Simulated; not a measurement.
All-electron atom: Pt2+ in [Xe] 4f14 5d8. All-electron calculation, Dirac Kohn-Sham, PBE, spin-unpolarised, spherical densities, finite nucleus; open shells fill j = l - 1/2 first; Fermi nuclear charge, rms radius 5.427 fm. Program: a radial shooting solver on a logarithmic mesh with Libxc functionals.

Normalised radial functions P(r) = r R(r) (large component), r in bohr:

```
   r/bohr * 5s1/2, o 4f7/2 (the largest magnitude, 1.42, reaches the edge; | marks zero, & curves that meet)
 0.001524                             o *
 0.001745                             o *
 0.002016                             o *
 0.002328                             o  *
 0.002689                             o  *
 0.003105                             o  *
 0.003586                             o  *
 0.004141                             o   *
 0.004783                             o   *
 0.005524                             o   *
 0.006379                             o   *
 0.007367                             o   *
 0.008508                             o   *
 0.009748                             o   *
  0.01126                             o  *
    0.013                             o  *
  0.01501                             o *
  0.01734                             o*
  0.02003                             &
  0.02313                            *o
  0.02671                          *  o
  0.03085                         *   o
  0.03562                        *    o
  0.04114                       *     o
  0.04751                       *     |o
  0.05487                       *     |o
  0.06287                         *   |o
   0.0726                           * | o
  0.08385                             |* o
  0.09684                             |   &
   0.1118                             |     o*
   0.1292                             |       o*
   0.1492                             |        *o
   0.1723                             |     *      o
   0.1989                             | *              o
   0.2298                          *  |                   o
   0.2653                    *        |                      o
   0.3064                 *           |                        o
   0.3539                *            |                          o
   0.4055                    *        |                          o
   0.4683                          *  |                         o
   0.5408                             |     *                 o
   0.6245                             |             *      o
   0.7213                             |                o  *
    0.833                             |            o         *
    0.962                             |         o            *
    1.111                             |      o           *
    1.283                             |   o          *
    1.482                             |  o      *
    1.711                             | o   *
    1.976                             |o *
    2.264                             o *
    2.615                             o*
     3.02                             &
    3.488                             &
    4.028                             &
    4.652                             &
    5.372                             &
```

5s1/2: eigenvalue -122.24 eV, 4 radial nodes at r = 0.0202, 0.0811, 0.210, 0.489 bohr, <r> = 0.953 bohr, 90 % of the charge inside 1.36 bohr. 4f7/2: eigenvalue -89.130 eV, 0 radial nodes, <r> = 0.520 bohr, 90 % of the charge inside 0.839 bohr.

Timing: the run behind this took 0.08 s (wall time) on one thread (processor not recorded).
